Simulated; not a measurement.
Gas-phase electronic energies from the program, PBE0-D4/def2-TZVP geometries. CCSD(T)/CBS adds triple-zeta CCSD(T) − MP2 to the extrapolated MP2 energy (def2 sets, frozen cores). Functionals use def2-TZVPP. For Se outer-core shells are correlated without core-valence functions, which leaves a few kJ/mol of doubt a bond. Scalar relativity is left out up to krypton. One conformer a species, not always the lowest.

Reaction (ligand exchange at a B–Se bond): `B[Se]CC` + `CC(O)[SeH]` → `B[Se]C(C)O` + `CC[SeH]`

```tsv
level	ΔE (eV)
PBE0	-0.14
CCSD/def2-TZVPP	-0.11
```

(1) What does CCSD(T)/CBS give? (Estimate.)

Largest T1 diagnostic among the species: 0.013.

## Answers

(1) The program gave: -0.11 eV. The listed levels differ from it by -0.03, 0.00 eV.

CCSD(T)/CBS has its own doubt, a few kJ/mol and more with outer-core shells, so smaller differences from it don't rank the levels.

Wall-clock time of a run on species here: PBE0-D4/def2-TZVP vibrational analysis, 2.3 min. It ran on 2 threads (processor not recorded). Development build of the program.
